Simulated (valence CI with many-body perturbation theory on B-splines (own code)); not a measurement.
## E1 line list for Fl⁹⁹⁺

Calculated by configuration interaction combined with many-body perturbation theory (CI+MBPT): five valence electrons over a frozen Dirac-Fock core [Ne], a basis of 11 s, 11 p, 10 d, 8 f, 5 g, 2 h functions for each j, with the one-electron correlation potential Σ1, the two-electron term Σ2, the three-electron term Σ3, Breit, model QED; selected CI, second order for the rest, scaled by the run's own slope (own B-spline code, finite nucleus).

The last digits are not significant, and no measured levels were compared; by estimate large intervals hold to a few tenths of a per cent, small ones and those within an open d or f shell to about a per cent. Among the levels kept, up to 4000 cm⁻¹ of a level comes from second order outside the variational space, and about a tenth of that is noise between levels of different J, which matters for small intervals. The start configuration was taken from a lighter ion of the sequence.

Lines 151 to 200 of 541 in falling wavelength, among levels below 608.36 Ry, chosen from the strongest by gf and those to the six lowest levels. Wavelengths and rates use the calculated energies. Electric multipoles are in the length gauge, E1 and E2 with the static RPA response of the core. Weak lines are less certain than strong ones. Lines between different terms over intervals too small for the method are left out, as are lines whose strength nearly cancels. The highest levels of a list are the least certain.

Levels are named by their leading jj configuration (3d3/2^4 stands for four electrons in 3d with j = 3/2), which in mixed levels can hold well under half, so a name can repeat and another be missing. Letters in brackets count levels of one name in rising energy.

| λ vac (nm) | Upper | Lower | A (s⁻¹) | S (a.u.) with core polarisation | S without |
| --- | --- | --- | --- | --- | --- |
| 0.3888 | (3s^2 3p1/2 3d3/2^2) J=3/2 | (3s^2 3p1/2^2 3d5/2) J=5/2 | 2.83e+10 | 3.28e-06 | 3.32e-06 |
| 0.3492 | (3s 3p1/2 3p3/2^2 3d5/2) J=7/2 [a] | (3s^2 3p1/2 3p3/2 3d5/2) J=5/2 [b] | 1.34e+13 | 2.26e-03 | 2.28e-03 |
| 0.3465 | (3s 3p1/2 3p3/2^2 3d3/2) J=5/2 [b] | (3s^2 3p1/2 3p3/2 3d3/2) J=3/2 [c] | 1.60e+13 | 1.98e-03 | 1.99e-03 |
| 0.3464 | (3s 3p1/2 3p3/2^2 3d5/2) J=9/2 [b] | (3s^2 3p1/2 3p3/2 3d5/2) J=7/2 [b] | 1.62e+13 | 3.32e-03 | 3.35e-03 |
| 0.3463 | (3s 3p1/2 3p3/2 3d3/2 3d5/2) J=9/2 | (3s 3p1/2^2 3p3/2 3d5/2) J=7/2 [b] | 6.36e+12 | 1.30e-03 | 1.31e-03 |
| 0.3454 | (3s 3p1/2 3p3/2^3) J=3/2 [a] | (3s^2 3p1/2 3p3/2^2) J=1/2 | 2.59e+12 | 2.11e-04 | 2.13e-04 |
| 0.3447 | (3s 3p1/2 3p3/2^2 3d3/2) J=1/2 [a] | (3s^2 3p1/2 3p3/2 3d3/2) J=1/2 [a] | 3.16e+13 | 1.28e-03 | 1.29e-03 |
| 0.3446 | (3s 3p1/2 3p3/2^2 3d5/2) J=9/2 [a] | (3s^2 3p1/2 3p3/2 3d5/2) J=7/2 [a] | 3.96e+13 | 8.00e-03 | 8.08e-03 |
| 0.3444 | (3s 3p1/2 3p3/2^2 3d3/2) J=5/2 [c] | (3s^2 3p1/2 3p3/2 3d3/2) J=3/2 [c] | 1.08e+13 | 1.30e-03 | 1.32e-03 |
| 0.3444 | (3s 3p1/2 3p3/2^2 3d5/2) J=1/2 [b] | (3s^2 3p1/2 3p3/2 3d5/2) J=3/2 [b] | 2.84e+13 | 1.15e-03 | 1.16e-03 |
| 0.3443 | (3s 3p1/2 3p3/2^2 3d3/2) J=5/2 [a] | (3s^2 3p1/2 3p3/2 3d3/2) J=3/2 [b] | 1.58e+13 | 1.91e-03 | 1.93e-03 |
| 0.3439 | (3s 3p1/2 3p3/2^2 3d5/2) J=7/2 [a] | (3s^2 3p1/2 3p3/2 3d5/2) J=7/2 [a] | 2.89e+13 | 4.65e-03 | 4.69e-03 |
| 0.3437 | (3s 3p1/2 3p3/2^2 3d3/2) J=3/2 [a] | (3s^2 3p1/2 3p3/2 3d3/2) J=3/2 [a] | 1.92e+13 | 1.54e-03 | 1.55e-03 |
| 0.3435 | (3s 3p1/2 3p3/2^2 3d3/2) J=3/2 [e] | (3s^2 3p1/2 3p3/2 3d3/2) J=1/2 [b] | 2.99e+13 | 2.39e-03 | 2.42e-03 |
| 0.3434 | (3p1/2^2 3p3/2^2 3d3/2) J=7/2 | (3s 3p1/2^2 3p3/2 3d3/2) J=5/2 [b] | 1.22e+13 | 1.95e-03 | 1.97e-03 |
| 0.3432 | (3s 3p1/2 3p3/2^2 3d3/2) J=5/2 [a] | (3s^2 3p1/2 3p3/2 3d3/2) J=5/2 [a] | 1.09e+13 | 1.30e-03 | 1.31e-03 |
| 0.3426 | (3s 3p1/2 3p3/2^3) J=3/2 [a] | (3s^2 3p1/2 3p3/2^2) J=5/2 | 1.39e+12 | 1.10e-04 | 1.12e-04 |
| 0.3426 | (3s 3p1/2 3p3/2^2 3d5/2) J=11/2 | (3s^2 3p1/2 3p3/2 3d5/2) J=9/2 | 3.25e+13 | 7.74e-03 | 7.81e-03 |
| 0.3426 | (3s 3p1/2^2 3p3/2 3d3/2) J=5/2 [a] | (3s^2 3p1/2^2 3d3/2) J=3/2 | 7.15e+11 | 8.51e-05 | 8.60e-05 |
| 0.3425 | (3s 3p1/2 3p3/2^2 3d5/2) J=1/2 [a] | (3s^2 3p1/2 3p3/2 3d5/2) J=3/2 [a] | 4.29e+13 | 1.70e-03 | 1.72e-03 |
| 0.3423 | (3s 3p1/2^2 3p3/2 3d3/2) J=3/2 [a] | (3s^2 3p1/2^2 3d3/2) J=3/2 | 5.11e+12 | 4.05e-04 | 4.08e-04 |
| 0.3422 | (3s 3p1/2 3p3/2^2 3d5/2) J=9/2 [b] | (3s^2 3p1/2 3p3/2 3d5/2) J=9/2 | 2.42e+13 | 4.79e-03 | 4.84e-03 |
| 0.3422 | (3s 3p1/2^2 3p3/2 3d5/2) J=5/2 | (3s^2 3p1/2^2 3d5/2) J=5/2 | 1.74e+13 | 2.07e-03 | 2.09e-03 |
| 0.3420 | (3s 3p1/2 3p3/2^2 3d5/2) J=7/2 [b] | (3s^2 3p1/2 3p3/2 3d5/2) J=5/2 [b] | 1.43e+13 | 2.26e-03 | 2.28e-03 |
| 0.3419 | (3s 3p1/2^2 3p3/2^2) J=5/2 | (3s^2 3p1/2^2 3p3/2) J=3/2 | 2.38e+13 | 2.82e-03 | 2.84e-03 |
| 0.3419 | (3s 3p1/2 3p3/2^2 3d3/2) J=5/2 [a] | (3s^2 3p1/2 3p3/2 3d3/2) J=3/2 [a] | 1.80e+13 | 2.13e-03 | 2.16e-03 |
| 0.3417 | (3s 3p1/2^2 3p3/2 3d3/2) J=1/2 [a] | (3s^2 3p1/2^2 3d3/2) J=3/2 | 7.97e+11 | 3.14e-05 | 3.17e-05 |
| 0.3416 | (3s 3p1/2 3p3/2^2 3d5/2) J=9/2 [c] | (3s^2 3p1/2 3p3/2 3d5/2) J=7/2 [b] | 3.62e+13 | 7.13e-03 | 7.20e-03 |
| 0.3415 | (3s 3p1/2 3p3/2^2 3d3/2) J=7/2 [c] | (3s^2 3p1/2 3p3/2 3d3/2) J=5/2 [b] | 6.93e+13 | 1.09e-02 | 1.10e-02 |
| 0.3414 | (3s 3p1/2 3p3/2^2 3d3/2) J=7/2 [a] | (3s^2 3p1/2 3p3/2 3d3/2) J=5/2 [a] | 5.58e+13 | 8.77e-03 | 8.86e-03 |
| 0.3412 | (3s 3p1/2 3p3/2^2 3d3/2) J=5/2 [e] | (3s^2 3p1/2 3p3/2 3d3/2) J=3/2 [c] | 2.82e+13 | 3.31e-03 | 3.35e-03 |
| 0.3411 | (3s 3p1/2 3p3/2^3) J=3/2 [a] | (3s^2 3p1/2 3p3/2^2) J=3/2 | 7.05e+13 | 5.52e-03 | 5.57e-03 |
| 0.3411 | (3s 3p1/2 3p3/2 3d3/2^2) J=3/2 [g] | (3s^2 3p1/2 3d3/2^2) J=3/2 | 3.40e+13 | 2.66e-03 | 2.69e-03 |
| 0.3410 | (3s 3p1/2 3p3/2^2 3d3/2) J=9/2 | (3s^2 3p1/2 3p3/2 3d3/2) J=7/2 | 5.79e+13 | 1.13e-02 | 1.14e-02 |
| 0.3410 | (3s 3p1/2^2 3p3/2 3d5/2) J=7/2 [a] | (3s^2 3p1/2^2 3d5/2) J=5/2 | 1.97e+12 | 3.08e-04 | 3.11e-04 |
| 0.3410 | (3s 3p1/2 3p3/2^2 3d5/2) J=3/2 [b] | (3s^2 3p1/2 3p3/2 3d5/2) J=5/2 [b] | 1.87e+13 | 1.46e-03 | 1.48e-03 |
| 0.3409 | (3s 3p1/2 3p3/2^2 3d5/2) J=5/2 [d] | (3s^2 3p1/2 3p3/2 3d5/2) J=3/2 [b] | 9.00e+12 | 1.06e-03 | 1.07e-03 |
| 0.3405 | (3s 3p1/2 3p3/2^2 3d5/2) J=7/2 [c] | (3s^2 3p1/2 3p3/2 3d5/2) J=5/2 [b] | 3.56e+13 | 5.55e-03 | 5.61e-03 |
| 0.3404 | (3s 3p1/2 3p3/2^2 3d5/2) J=5/2 [a] | (3s^2 3p1/2 3p3/2 3d5/2) J=3/2 [a] | 2.87e+13 | 3.36e-03 | 3.39e-03 |
| 0.3403 | (3p1/2^2 3p3/2^2 3d3/2) J=1/2 | (3s 3p1/2^2 3p3/2 3d3/2) J=1/2 [b] | 6.20e+13 | 2.41e-03 | 2.43e-03 |
| 0.3402 | (3s 3p1/2 3p3/2^2 3d5/2) J=3/2 [c] | (3s^2 3p1/2 3p3/2 3d5/2) J=1/2 | 3.90e+13 | 3.03e-03 | 3.06e-03 |
| 0.3401 | (3s 3p1/2^2 3p3/2 3d5/2) J=3/2 [a] | (3s^2 3p1/2^2 3d5/2) J=5/2 | 1.24e+13 | 9.66e-04 | 9.75e-04 |
| 0.3401 | (3s 3p1/2 3p3/2^2 3d5/2) J=5/2 [c] | (3s^2 3p1/2 3p3/2 3d5/2) J=5/2 [b] | 3.73e+13 | 4.34e-03 | 4.39e-03 |
| 0.3399 | (3s 3p1/2 3p3/2^2 3d3/2) J=1/2 [c] | (3s^2 3p1/2 3p3/2 3d3/2) J=3/2 [c] | 4.27e+13 | 1.65e-03 | 1.67e-03 |
| 0.3399 | (3s 3p1/2 3p3/2^2 3d5/2) J=3/2 [a] | (3s^2 3p1/2 3p3/2 3d5/2) J=5/2 [a] | 4.99e+13 | 3.87e-03 | 3.90e-03 |
| 0.3399 | (3s 3p1/2 3p3/2^2 3d3/2) J=3/2 [b] | (3s^2 3p1/2 3p3/2 3d3/2) J=3/2 [b] | 2.30e+13 | 1.79e-03 | 1.80e-03 |
| 0.3399 | (3s 3p1/2 3p3/2 3d3/2^2) J=3/2 [g] | (3s^2 3p1/2 3d3/2^2) J=1/2 | 2.61e+13 | 2.03e-03 | 2.05e-03 |
| 0.3398 | (3s 3p1/2 3p3/2^2 3d3/2) J=3/2 [b] | (3s^2 3p1/2 3p3/2 3d3/2) J=1/2 [a] | 2.84e+13 | 2.20e-03 | 2.22e-03 |
| 0.3397 | (3s 3p1/2 3p3/2^2 3d5/2) J=7/2 [b] | (3s^2 3p1/2 3p3/2 3d5/2) J=5/2 [a] | 3.28e+13 | 5.08e-03 | 5.13e-03 |
| 0.3397 | (3s 3p1/2 3p3/2^2 3d5/2) J=5/2 [b] | (3s^2 3p1/2 3p3/2 3d5/2) J=5/2 [a] | 1.18e+13 | 1.37e-03 | 1.38e-03 |

Cost: a run of the calculation behind this needed 2.8 min (wall time) on one thread of Arm Neoverse V1. The host was shared with other jobs.
